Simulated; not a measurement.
Program: an electronic-structure code. Geometries: PBE0-D4/def2-TZVP. ΔE: electronic, gas phase. CCSD(T)/CBS is the MP2 limit (def2-TZVPP, def2-QZVPP) plus CCSD(T) − MP2 in def2-TZVPP, frozen cores. Functionals use def2-TZVPP. For Ge outer-core shells are correlated without core-valence functions, which leaves a few kJ/mol of doubt a bond. Scalar relativity is left out up to krypton. Each species was taken in one conformer, which may not be the lowest.

Consider the substitution at a C–Si bond: `C[SiH2][GeH2][SH]` + `FB(S)Cl` → `CSB(F)Cl` + `[SiH3][GeH2][SH]`.

`C[SiH2][GeH2][SH]`:

Z-matrix (Å, degrees):
```
C
Si 1 1.871
H 1 1.092 2 110.7
H 1 1.092 2 110.9 3 -120.3
H 1 1.092 2 110.1 3 119.5
Ge 2 2.381 1 109.7 3 -64.7
H 2 1.490 1 110.9 3 177.5
H 2 1.490 1 111.4 3 57.2
S 6 2.240 2 107.7 1 -56.7
H 6 1.539 2 113.1 1 56.6
H 6 1.542 2 114.2 1 -178.6
H 9 1.343 6 94.5 2 -55.9
```

`FB(S)Cl`:

Cartesian coordinates in Å:
```
F -0.758 1.192 -0.383
B -0.305 -0.046 -0.354
S 0.943 -0.571 0.823
Cl -0.943 -1.205 -1.498
H 1.063 0.631 1.412
```

`CSB(F)Cl`:

Cartesian coordinates in Å:
```
C -1.196 -0.369 0.326
S 0.532 -0.775 0.688
B 1.396 0.392 -0.346
F 0.755 1.257 -1.114
Cl 3.148 0.402 -0.353
H -1.806 -1.042 0.926
H -1.416 0.661 0.602
H -1.415 -0.526 -0.728
```

`[SiH3][GeH2][SH]`:

Cartesian coordinates in Å:
```
Si -0.573 -1.456 0.307
Ge -0.137 0.842 -0.125
S 2.071 1.008 -0.406
H -0.112 -2.277 -0.842
H -2.036 -1.649 0.494
H 0.141 -1.878 1.539
H -0.569 1.741 1.050
H -0.851 1.335 -1.398
H 2.065 2.334 -0.618
```

```csv
level,ΔE (kcal/mol)
r2SCAN-D4,12.1
ωB97M-V,12.2
B2PLYP,11.5
HF/def2-QZVPP,10.5
MP2/def2-QZVPP,12.3
SCS-MP2/def2-QZVPP,11.5
HF/CBS(def2),10.5
CCSD/CBS(def2),12.0
```

Q: What does CCSD(T)/CBS give? (Estimate.)

A: Computed: +11.9 kcal/mol. The listed levels differ from it by 0.2, 0.3, -0.4, -1.4, 0.4, -0.4, -1.4, 0.1 kcal/mol.

Largest T1 diagnostic among the species: 0.012.

In def2-TZVPP, CCSD(T) changes the Hartree–Fock value by +1.4 kcal/mol (the triples alone add −0.1 kcal/mol) and MP2 changes it by +1.8 kcal/mol.

CCSD(T)/CBS has its own doubt, a few kJ/mol and more with outer-core shells, so smaller differences from it don't rank the levels.

Wall-clock times of runs on species here (5 to 12 atoms): PBE0-D4/def2-TZVPP single point (4 runs), 1.7 to 5.5 s each on 2 to 4 threads; r2SCAN-D4/def2-TZVPP single point (4 runs), 2.8 to 7.5 s each on 2 to 4 threads; wB97M-V/def2-TZVPP single point (4 runs), 6 to 18 s each on 2 to 4 threads; MP2/def2-QZVPP single point (4 runs), 7 to 37 s each on 2 to 4 threads; CCSD(T)/def2-TZVPP single point (4 runs), 19 s to 5.3 min each on 2 to 4 threads; PBE0-D4/def2-TZVP vibrational analysis (3 runs), 40 s to 3.5 min each on 2 threads. They ran on Arm Neoverse V1 or Intel Xeon Platinum 8259CL (where recorded). Some hosts were shared, so the times are rough. The program was a development build.
